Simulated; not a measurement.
Stepwise reaction of `[CH3][Mo]([CH3])(=[NH])=[NH]` with hydrogen fluoride, as a gas-phase model of exchange steps in deposition or etching. ΔE in kJ/mol; ΔG adds harmonic PBE0-D4 terms to CCSD(T)/CBS, at 1 bar.

Calculated with an electronic-structure code (gas phase, PBE0-D4/def2-TZVP geometries, no zero-point term in ΔE). CCSD(T)/CBS is the MP2 limit (def2-TZVPP, def2-QZVPP) plus CCSD(T) − MP2 in def2-TZVPP, frozen cores. This one scheme is used for every species. Functionals use def2-TZVPP. B3LYP here is the variant with VWN-RPA as its local correlation; programs differ in this. def2 core potentials past Kr. For Mo outer-core shells are correlated without core-valence functions, which leaves a few kJ/mol of doubt a bond. Each species was taken in one conformer, which may not be the lowest.

```
step                                                                   reaction  PBE-D4  B3LYP-D4  ωB97M-V  CCSD(T)/CBS  ΔG(400 K)
   1  `[CH3][Mo]([CH3])(=[NH])=[NH]` + H–F → `[CH3][Mo](=[NH])(=[NH])[F]` + CH₄  -157.2    -161.2   -158.0       -144.7     -137.4
```

(1) Give the row of step 2, `[CH3][Mo](=[NH])(=[NH])[F]` + H–F → `[NH]=[Mo](=[NH])([F])[F]` + CH₄. (An estimate is asked.)

(2) By hand: ΔE of the 2 steps together at CCSD(T)/CBS.

## Answers

(1) The calculation gave: 
| step | reaction | PBE-D4 | B3LYP-D4 | ωB97M-V | CCSD(T)/CBS | ΔG(400 K) |
| --- | --- | --- | --- | --- | --- | --- |
| 2 | `[CH3][Mo](=[NH])(=[NH])[F]` + H–F → `[NH]=[Mo](=[NH])([F])[F]` + CH₄ | -133.7 | -134.8 | -129.5 | -113.5 | -105.3 |

(2) (-144.7) + (-113.5) = -258.2 kJ/mol, or -129.1 kJ/mol a step.

In ΔE each step is higher than the one before. All are downhill at CCSD(T)/CBS. ΔG lies between -137.4 and -105.3 kJ/mol a step. PBE-D4 differs from CCSD(T)/CBS by -20.2 to -12.5 kJ/mol a step. Only this route is followed, and other bonds may react first. Isolated molecules leave out the surface, adducts and barriers. Largest T1 diagnostic: 0.022.

Wall-clock times of runs on species here (2 to 13 atoms): PBE-D4/def2-TZVPP single point (5 runs), 0.2 to 3 s each; B3LYP-D4/def2-TZVPP single point (5 runs), 0.25 to 5.5 s each; PBE0-D4/def2-TZVP relaxation (5 runs), 0.76 to 24 s each; CCSD(T)/def2-TZVPP single point (5 runs), 0.25 s to 6.2 min each. They ran on 2 to 4 threads of Arm Neoverse V1 or Intel Xeon 6975P-C (where recorded). Some hosts were shared with other jobs. The program was a development build.
